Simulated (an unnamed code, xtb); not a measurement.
## Redistribution: SiH2(CH3)2 + Si(NH2)4 → SiH2(CH3)(NH2) + Si(CH3)(NH2)3

Species: SiH2(CH3)2 (dimethylsilane), singlet; Si(NH2)4, singlet; SiH2(CH3)(NH2), singlet; Si(CH3)(NH2)3, singlet. The partners trade CH3 for NH2; both sit on Si, so the bond types are kept.

Shapes, held fixed at every level: PBE0-D4/def2-TZVP. Flexible molecules stand in one conformer, not always the lowest. Programs: unnamed code, xtb 6.7.1. The zero-point and thermal change to 298 K, harmonic and unscaled (PBE0-D4/def2-TZVP), is -0.4 kJ/mol.

```json
{"level": "GFN1-xTB", "kind": "semi-empirical", "ΔH(298 K) (kJ/mol)": "-26.2", "less CCSD(T)/CBS estimate": "-38.9"}
{"level": "HF/def2-TZVPP", "kind": "Hartree–Fock", "ΔH(298 K) (kJ/mol)": "+13.7", "less CCSD(T)/CBS estimate": "+1.0"}
{"level": "PBE-D4/def2-TZVPP", "kind": "GGA", "ΔH(298 K) (kJ/mol)": "+12.7", "less CCSD(T)/CBS estimate": "0.0"}
{"level": "r2SCAN-D4/def2-TZVPP", "kind": "meta-GGA", "ΔH(298 K) (kJ/mol)": "+13.1", "less CCSD(T)/CBS estimate": "+0.4"}
{"level": "r2SCAN0-D4/def2-TZVPP", "kind": "global hybrid", "ΔH(298 K) (kJ/mol)": "+13.8", "less CCSD(T)/CBS estimate": "+1.1"}
{"level": "wB97M-V/def2-TZVPP", "kind": "range-separated hybrid", "ΔH(298 K) (kJ/mol)": "+12.7", "less CCSD(T)/CBS estimate": "0.0"}
{"level": "wB97X-V/def2-TZVPP", "kind": "range-separated hybrid", "ΔH(298 K) (kJ/mol)": "+12.5", "less CCSD(T)/CBS estimate": "-0.2"}
{"level": "CCSD(T)/def2-TZVPP", "kind": "coupled cluster or CI", "ΔH(298 K) (kJ/mol)": "+13.0", "less CCSD(T)/CBS estimate": "+0.3"}
{"level": "CCSD(T)/CBS estimate", "kind": "coupled cluster or CI", "ΔH(298 K) (kJ/mol)": "+12.7", "less CCSD(T)/CBS estimate": "0.0"}
```

The highest level, CCSD(T)/CBS estimate, gives ΔH(298 K) = +12.7 kJ/mol; the levels span -26.2 to +13.8. They disagree on the sign: 8 of 9 are positive. The column of differences is taken from that level and isn't an error. No measured value is set beside it here. The CBS estimate extrapolates MP2 from def2-TZVPP and def2-QZVPP and adds CCSD(T) − MP2 in the triple-zeta set, cores frozen.

Run times on various Arm Neoverse and Intel Xeon processors (where recorded): r2SCAN0-D4/def2-TZVPP single point in the unnamed code (4 runs, 10 to 14 atoms), 3.4 to 6 s each on 2 to 4 threads; wB97M-V/def2-TZVPP single point in the unnamed code (4 runs, 10 to 14 atoms), 8.5 to 13 s each on 2 to 4 threads; PBE0-D4/def2-TZVP vibrational analysis in the unnamed code (4 runs, 10 to 14 atoms), 87 s to 3.1 min each on 2 to 4 threads. Each time covers all that its run computed. Some hosts were shared with other jobs. The unnamed code was a development build.
